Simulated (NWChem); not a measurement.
```
       SMILES       formula       geometry optimised at
-  ----------  ------------  --------------------------
A    [S]=[Pb]  PbS, singlet       PBE0-D3(BJ)/def2-TZVP
B  C(I)(Cl)=C       C2H2ClI               PBE0/def2-SVP
C        C=CI         C2H3I               PBE0/def2-SVP
D      C[Se]C        C2H6Se  B3LYP/6-31G* (spherical d)
```

Problem. Rank by static isotropic polarisability, lowest first, as NWChem gives it at CAM-B3LYP/def2-SVPD; def2 core potentials past Kr.

Solution. D (56.0 bohr³), C (60.6 bohr³), A (65.8 bohr³), B (73.5 bohr³)
